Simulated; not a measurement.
Values are calculated unless marked as measured or tabulated.
Ne2+, 8 electrons, occupied as [He] 2s2 2p4 (the NIST ground configuration). Level of theory: scalar-relativistic Kohn-Sham, PBE, spin-unpolarised, spherical densities, finite nucleus; Fermi nuclear charge, rms radius 3.0055 fm (a radial shooting solver on a logarithmic mesh with Libxc functionals).

Local quantities along the radius. ELF = 1/(1 + alpha^2) is the electron localisation function; alpha = (tau - tau_W)/tau_unif compares the Pauli kinetic energy density with that of the uniform gas; -r V(r) is the screened charge that the Kohn-Sham potential presents (atomic units). tau is taken from the large components.

r (bohr)	ELF	alpha	-r V(r)
0.008303	1.000	0.004999	9.857
0.009213	1.000	0.005117	9.838
0.01022	1.000	0.005252	9.816
0.01134	1.000	0.005408	9.792
0.01249	1.000	0.005574	9.767
0.01385	1.000	0.005782	9.738
0.01537	1.000	0.006022	9.705
0.01692	1.000	0.006280	9.672
0.01878	1.000	0.006604	9.632
0.02083	1.000	0.006986	9.588
0.02293	1.000	0.007400	9.542
0.02545	1.000	0.007930	9.488
0.02824	1.000	0.008565	9.429
0.03133	1.000	0.009332	9.363
0.03449	1.000	0.01019	9.296
0.03827	1.000	0.01132	9.217
0.04246	1.000	0.01273	9.131
0.04674	1.000	0.01436	9.044
0.05186	1.000	0.01659	8.941
0.05755	1.000	0.01948	8.830
0.06335	0.999	0.02296	8.719
0.07029	0.999	0.02796	8.590
0.07799	0.999	0.03480	8.452
0.08654	0.998	0.04436	8.303
0.09526	0.997	0.05680	8.158
0.1057	0.994	0.07627	7.991
0.1173	0.989	0.1055	7.814
0.1291	0.979	0.1464	7.642
0.1433	0.956	0.2149	7.446
0.159	0.905	0.3245	7.240
0.175	0.810	0.4842	7.042
0.1942	0.638	0.7532	6.818
0.2154	0.428	1.155	6.586
0.239	0.261	1.682	6.343
0.2631	0.174	2.178	6.106
0.292	0.138	2.497	5.833
0.324	0.148	2.402	5.565
0.3566	0.199	2.008	5.345
0.3957	0.310	1.492	5.122
0.4391	0.468	1.067	4.890
0.4833	0.611	0.7981	4.666
0.5363	0.726	0.6145	4.420
0.595	0.796	0.5059	4.173
0.6603	0.835	0.4444	3.932
0.7268	0.853	0.4151	3.719
0.8064	0.859	0.4052	3.503
0.8948	0.853	0.4147	3.305
0.985	0.837	0.4411	3.140
1.093	0.805	0.4925	2.978
1.213	0.751	0.5757	2.834
1.335	0.675	0.6932	2.719
1.481	0.559	0.8878	2.616
1.644	0.412	1.195	2.542
1.824	0.259	1.694	2.493
2.007	0.143	2.453	2.457
2.228	0.062	3.875	2.410
2.472	0.023	6.522	2.349
2.721	0.008	11.21	2.285
3.019	0.002	21.63	2.215

On this mesh the ELF has minima near r = 0.29 bohr, which separate the shells, and maxima near 0.81 (0.86).

Self-consistent cycle (total energy in hartree, residual of the potential): 1: -126.057888, 3e+00; 2: -126.400184, 2e+00; 3: -126.595220, 1e-01; 4: -126.596293, 1e-01; 5: -126.597386, 1e-02; 6: -126.597405, 8e-05; 7: -126.597405, 2e-05; 8: -126.597405, 3e-07; 9: -126.597405, 2e-07; 10: -126.597405, 1e-07; 11: -126.597405, 5e-08; 12: -126.597405, 1e-08; 13: -126.597405, 2e-10.

Time and hardware: the run behind this took 0.06 s (wall time) on one thread (processor not recorded).
